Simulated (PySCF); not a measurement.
Isomers of H8Si5. Gas-phase values, no solvent. One relaxed conformer stands for each flexible species; it need not be the lowest. Strings in code marks are SMILES.

These are PySCF with PBE-D3(BJ)/def2-TZVP // r2SCAN-D4/def2-TZVP values and carry that method's errors. Delta-SCF ions had no search for a lower state. 

```tsv
species	vertical ionisation energy (Delta-SCF) (eV)	LUMO (eV)
`[SiH2]=[Si]1[SiH2][SiH2][SiH2]1`	7.66	-3.21
`[SiH3][SiH2][Si]1=[SiH][SiH2]1` (Si–Si–Si–Si torsion 94°)	[?]	-2.75
`[SiH3][Si]1=[Si]([SiH3])[SiH2]1`	7.57	-2.85
```

Question: Some entries are withheld; supply them.

Answer: 
- `[SiH3][SiH2][Si]1=[SiH][SiH2]1` (Si–Si–Si–Si torsion 94°), vertical ionisation energy (Delta-SCF) (eV): 7.61
